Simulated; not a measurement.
Task: Charge is removed step by step from the 7s1/2 level of neutral mendelevium, starting from [Rn] 5f13 7s2. Method: Dirac Kohn-Sham, BLYP, spin-unpolarised, spherical densities, finite nucleus; open shells fill j = l - 1/2 first; Fermi nuclear charge, rms radius 5.89 fm (estimated from 0.836 A^(1/3) + 0.57 fm); computed with a radial shooting solver on a logarithmic mesh with Libxc functionals. At the starting occupation the eigenvalue is -4.022 eV. Estimate the energy to remove one whole electron from this level, the eigenvalue at the end, and how far E(n) bends from a straight line.

Result: Delta-SCF 6.815 eV; final eigenvalue -9.749 eV; the deviation from the straight line is -0.717 eV at 0.5 electron removed, the largest on the grid computed. Slater's transition state (half an electron removed) gives 6.781 eV. Integrating minus the eigenvalue over the occupation (Janak's theorem) gives 6.815 eV. The mean slope of the eigenvalue, de/dn, is 5.73 eV per electron. Ionisation energy of Md in the NIST Atomic Spectra Database: 6.6 eV (semi-empirical).

Beside tabulated values, note that spin-unpolarised runs miss the spin-polarisation part of the exchange energy of open shells.

Time and hardware: 5 timed runs behind this took 0.19 to 0.2 s of wall time each (median 0.2 s), on one thread (processor not recorded).
